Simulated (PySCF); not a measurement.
Mayer bond orders and bond lengths

Compound: C5H10Se.
Atom-mapped SMILES: `[CH2:1]=[CH:2][CH2:3][Se:4][CH2:5][CH3:6]` (hydrogens: H7, H8 on C1; H9 on C2; H10, H11 on C3; H12, H13 on C5; H14, H15, H16 on C6)

Geometry (PBE0-D3(BJ)/def2-SVP, Å), atoms numbered from 1 in this order:
```
atom  x, y, z in Å
C1     2.1734    0.0196    2.0674
C2     1.4708    0.1009    0.9358
C3     1.1595   -1.0522    0.0484
Se4   -0.7211   -1.6259    0.0844
C5    -1.5048   -0.1308   -0.9079
C6    -2.0384    0.9944   -0.0428
H7     2.5793   -0.9360    2.4157
H8     2.3632    0.8991    2.6879
H9     1.0820    1.0769    0.6197
H10    1.7254   -1.9484    0.3452
H11    1.3974   -0.8352   -1.0049
H12   -0.7340    0.2202   -1.6123
H13   -2.3069   -0.5767   -1.5163
H14   -2.8209    0.6322    0.6406
H15   -1.2468    1.4423    0.5752
H16   -2.4767    1.7910   -0.6676
```

Bond orders from the PBE0/pcSseg-1 density (PySCF). One conformer (not necessarily the lowest) at the PBE0-D3(BJ)/def2-SVP geometry, without solvent, vibrations or thermal averaging. The calculation is non-relativistic, for selenium too.

(1) How far do the computed orders between heavy atoms stray from the drawn ones?

(2) Set the Mayer orders of the bonds beside their lengths.

Results:

(1) The largest departure is 0.033, at C1–C2 (drawn double, 1.967).

(2) 
```json
{"bond": "C1–C2", "drawn as": "double", "length (Å)": "1.334", "Mayer order": "1.967"}
{"bond": "C2–C3", "drawn as": "single", "length (Å)": "1.488", "Mayer order": "1.004"}
{"bond": "C3–Se4", "drawn as": "single", "length (Å)": "1.967", "Mayer order": "1.016"}
{"bond": "Se4–C5", "drawn as": "single", "length (Å)": "1.958", "Mayer order": "1.016"}
{"bond": "C5–C6", "drawn as": "single", "length (Å)": "1.516", "Mayer order": "1.016"}
{"bond": "C1–H7", "drawn as": "single", "length (Å)": "1.095", "Mayer order": "0.953"}
{"bond": "C1–H8", "drawn as": "single", "length (Å)": "1.093", "Mayer order": "0.953"}
{"bond": "C2–H9", "drawn as": "single", "length (Å)": "1.097", "Mayer order": "0.944"}
{"bond": "C3–H10", "drawn as": "single", "length (Å)": "1.101", "Mayer order": "0.944"}
{"bond": "C3–H11", "drawn as": "single", "length (Å)": "1.101", "Mayer order": "0.928"}
{"bond": "C5–H12", "drawn as": "single", "length (Å)": "1.102", "Mayer order": "0.936"}
{"bond": "C5–H13", "drawn as": "single", "length (Å)": "1.101", "Mayer order": "0.943"}
{"bond": "C6–H14", "drawn as": "single", "length (Å)": "1.100", "Mayer order": "0.965"}
{"bond": "C6–H15", "drawn as": "single", "length (Å)": "1.100", "Mayer order": "0.961"}
{"bond": "C6–H16", "drawn as": "single", "length (Å)": "1.103", "Mayer order": "0.955"}
```

Bonds between the same two heavy elements. C–C: lowest C2–C3 (1.004, 1.488 Å), highest C1–C2 (1.967, 1.334 Å). C–Se: all 2 within 0.02 of one another (1.016 to 1.016).

Sum the orders of all bonds at each heavy atom with more than one neighbour and set the sums beside the valence in the SMILES.

C1 3.873 (drawn 4), C2 3.915 (drawn 4), C3 3.892 (drawn 4), Se4 2.032 (drawn 2), C5 3.911 (drawn 4), C6 3.897 (drawn 4). Orders between atoms that aren't bonded are not in these sums.

For a closed shell the Mayer order of atoms A and B is Σ (PS)μν (PS)νμ over the basis functions μ on A and ν on B, with P the density and S the overlap matrix.

Cost: the PBE0/pcSseg-1 NMR shielding run behind this (16 atoms in its input) took 26 s of wall time on one thread (processor not recorded).
